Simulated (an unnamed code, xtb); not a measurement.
# Group exchange: HOF + C2H4FI → HOI + C2H4F2

Gas-phase species: HOF (hypofluorous acid) `OF`, singlet; C2H4FI (1-fluoro-2-iodoethane) `FCCI`, singlet; HOI (hypoiodous acid) `OI`, singlet; C2H4F2 (1,2-difluoroethane) `FCCF`, singlet. The partners trade F for I: O–F and C–I bonds give way to O–I and C–F.

Shapes, held fixed at every level: PBE0-D4/def2-TZVP. Flexible molecules stand in one conformer, not always the lowest. Programs: unnamed code, xtb 6.7.1. The zero-point and thermal change to 298 K, harmonic and unscaled (PBE0-D4/def2-TZVP), is +1.3 kJ/mol.

```json
{"level": "GFN0-xTB", "kind": "semi-empirical", "ΔH(298 K) (kJ/mol)": "-67.6", "less CCSD(T)/def2-TZVPP": "+152.6", "core time (sum over the molecules)": "–"}
{"level": "SPW92/def2-TZVPP", "kind": "LDA", "ΔH(298 K) (kJ/mol)": "-226.8", "less CCSD(T)/def2-TZVPP": "-6.6", "core time (sum over the molecules)": "10 s"}
{"level": "r2SCAN-D4/def2-TZVPP", "kind": "meta-GGA", "ΔH(298 K) (kJ/mol)": "-223.2", "less CCSD(T)/def2-TZVPP": "-3.0", "core time (sum over the molecules)": "23 s"}
{"level": "PBE0-D4/def2-TZVPP", "kind": "global hybrid", "ΔH(298 K) (kJ/mol)": "-222.6", "less CCSD(T)/def2-TZVPP": "-2.4", "core time (sum over the molecules)": "15 s"}
{"level": "r2SCAN0-D4/def2-TZVPP", "kind": "global hybrid", "ΔH(298 K) (kJ/mol)": "-229.4", "less CCSD(T)/def2-TZVPP": "-9.2", "core time (sum over the molecules)": "20 s"}
{"level": "wB97X-V/def2-TZVPP", "kind": "range-separated hybrid", "ΔH(298 K) (kJ/mol)": "-227.0", "less CCSD(T)/def2-TZVPP": "-6.8", "core time (sum over the molecules)": "30 s"}
{"level": "CCSD/def2-TZVPP", "kind": "coupled cluster or CI", "ΔH(298 K) (kJ/mol)": "-226.8", "less CCSD(T)/def2-TZVPP": "-6.6", "core time (sum over the molecules)": "–"}
{"level": "CCSD(T)/def2-TZVPP", "kind": "coupled cluster or CI", "ΔH(298 K) (kJ/mol)": "-220.2", "less CCSD(T)/def2-TZVPP": "0.0", "core time (sum over the molecules)": "–"}
```

The highest level, CCSD(T)/def2-TZVPP, gives ΔH(298 K) = -220.2 kJ/mol; the levels span -229.4 to -67.6. GFN0-xTB strays far from the other rows. The column of differences is taken from that level and isn't an error. No measured value is set beside it here. For atoms past krypton def2 sets carry core potentials with scalar relativity. Outer-core shells of I are correlated, in sets that cover them unevenly. Core time is wall time times threads, on shared x86 and Arm servers, and rough.

Timing: runs on various AMD EPYC, Arm Neoverse and Intel Xeon processors (where recorded). Among them: r2SCAN0-D4/def2-TZVPP single point in the unnamed code (4 runs, 3 to 8 atoms), 0.66 to 3.9 s each on 2 to 4 threads; wB97X-V/def2-TZVPP single point in the unnamed code (4 runs, 3 to 8 atoms), 0.81 to 6.5 s each on 2 to 4 threads; PBE0-D4/def2-TZVP vibrational analysis in the unnamed code (4 runs, 3 to 8 atoms), 3.3 s to 2.1 min each on 2 to 4 threads. The times give a sense of scale, and aren't a controlled comparison. Some hosts were shared, so the times are rough. The unnamed code was a development build.
